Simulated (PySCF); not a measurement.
An unknown is described by computed data only.

Formula: C3H4ClN3.

| Quantity | Value |
| --- | --- |
| 1H NMR | chemical shifts (computed TMS as zero) by class: 7.62 (1 H), 4.08 (3 H) ppm [GIAO PBE0/pcSseg-1] |
| Dipole | 3.59 D [B3LYP/def2-SVPD] |
| 13C NMR | chemical shifts (computed TMS as zero) by class: 137.6 (1 C), 135.6 (1 C), 35.0 (1 C) ppm [GIAO PBE0/pcSseg-1] |
| Polarisability | 68.3 au [B3LYP/def2-SVPD] |
| XPS | Cl2p3/2 207.3, C1s 291.3, C1s 292.8, C1s 293.1, N1s 405.5, N1s 406.2, N1s 407.6, Cl1s 2830.0 eV [ΔSCF SCAN, pcX-2 on the ionised atom, pcseg-1 elsewhere, spin-free X2C, 2p3/2 from a spin–orbit splitting computed afterwards within the 2p shell] |
| Triplet | lowest triplet excitation (Tamm–Dancoff): 4.57 eV [TDA B3LYP/def2-SVPD] |
| Rotational structure | rotational constants A, B, C: 3.904, 2.097, 1.376 GHz [GFN2-xTB] |
| UV, strongest line | among the 8 lowest singlet transitions: S3 at 6.38 eV (194 nm, f = 0.147) [TDDFT B3LYP/def2-SVPD] |

The electronic properties come from PySCF, for the isolated species, density fitting. Levels stand in brackets. Isolated species at its GFN2-xTB geometry, gas phase. NMR values are class means; diastereotopic atoms form classes of their own.

Q: Give a SMILES that accounts for the data.

A: Numbering: `[CH3:1][n:2]1[n:3][n:4][cH:5][c:6]1[Cl:7]`. Its formula, C3H4ClN3, gives 3 degrees of unsaturation: 1 ring and 2 π bonds in the structure found (Kekulé form). 3 carbons fall into 3 classes; from least to most shielded: aromatic C–Cl carbon [C6] (137.6 ppm), aromatic CH next to a ring nitrogen [C5] (135.6 ppm), N-methyl carbon [C1] (35.0 ppm). Hydrogen classes from least to most shielded: 1 H on an aromatic CH next to a ring nitrogen, C5 (7.62 ppm), 3 H on an N-methyl carbon, C1 (4.08 ppm, a mean of values up to 0.9 ppm apart in this geometry). The core levels belong to: Cl2p3/2 207.3 eV, aryl chlorine [Cl7]; C1s 291.3 eV, aromatic CH next to a ring nitrogen [C5]; C1s 292.8 eV, N-methyl carbon [C1]; C1s 293.1 eV, aromatic C–Cl carbon [C6]; N1s 405.5 eV, pyridine-type nitrogen [N4]; N1s 406.2 eV, pyridine-type nitrogen [N3]; N1s 407.6 eV, pyrrole-type nitrogen [N2]; Cl1s 2830.0 eV, aryl chlorine [Cl7]. The optimised geometry has point group Cs and is an asymmetric top. Structure: `Cn1nncc1Cl`. Computed isomers that give other values at the same levels: `Cc1[nH]nnc1Cl` (13C chemical shifts (computed TMS as zero) by class: 143.6 (1 C), 135.4 (1 C), 10.1 (1 C) ppm); `Cn1cnnc1Cl` (13C chemical shifts (computed TMS as zero) by class: 149.9 (1 C), 147.1 (1 C), 31.4 (1 C) ppm); `Cn1cc(Cl)nn1` (13C chemical shifts (computed TMS as zero) by class: 148.2 (1 C), 127.7 (1 C), 36.8 (1 C) ppm). The assignments are read from this structure; whether some other isomer fits the data as well wasn't checked.

Run times: 6 timed runs behind this (inputs of 11 atoms) took 15 to 65 s of wall time each (median 33 s), on one thread of Arm Neoverse V2 or Intel Xeon Platinum 8488C (where recorded). For example: TDDFT B3LYP/def2-SVPD, 27 s; PBE0/pcSseg-1 NMR shielding (4 runs), 15 to 48 s each. Each time covers all that its run computed. Some hosts were shared, so the times are rough.
